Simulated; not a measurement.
Am44+, configuration [Kr] 4d10 4f5.

All-electron calculation, scalar-relativistic Kohn-Sham, PBE, spin-unpolarised, spherical densities, point nucleus. Program: a radial shooting solver on a logarithmic mesh with Libxc functionals.

Energy parts (eV):
part                       energy
total                  -794546.76
kinetic                 955534.32
electron-nucleus      -1928592.97
Hartree                 190020.80
exchange-correlation    -11508.91

Orbitals (lengths in bohr, moments of r in powers of bohr; <r^-3> diverges for s and p1/2; r(90%) holds 90 % of the orbital's charge):
orbital  occ.  eigenvalue (eV)      <r^2>  r(90%)  <r^-3>
1s          2        -127545.6  0.0002380  0.0241       -
2s          2        -25663.31   0.003542  0.0853       -
2p          6        -21385.51   0.003230  0.0840   54590
3s          2        -7916.341    0.02251   0.206       -
3p          6        -6734.926    0.02439   0.217   13570
3d         10        -5776.430    0.02029   0.204    1462
4s          2        -3275.358    0.09581   0.415       -
4p          6        -2866.372     0.1093   0.445    4116
4d         10        -2491.282     0.1124   0.458   426.9
4f          5        -2131.208    0.09721   0.437   104.2

The highest occupied level is 4f at -2131.2 eV. For comparison, the ionisation energy in NIST's Atomic Spectra Database is 2160 eV (theoretical). In exact Kohn-Sham theory the highest level is minus the ionisation energy; the functional's error, spin-orbit coupling or QED terms that a run lacks, the filling of open shells and the uncertainty of a tabulated value can all part the two. Summed over all electrons, <r^2> = 2.879 bohr^2, which gives a Langevin (diamagnetic) susceptibility term of -2.28 x 10^-6 cm^3/mol.

Beside tabulated values, note that spin-unpolarised runs miss the spin-polarisation part of the exchange energy of open shells, and scalar-relativistic runs lack spin-orbit coupling.

The calculation behind this took 0.23 s of wall time on one thread (processor not recorded).
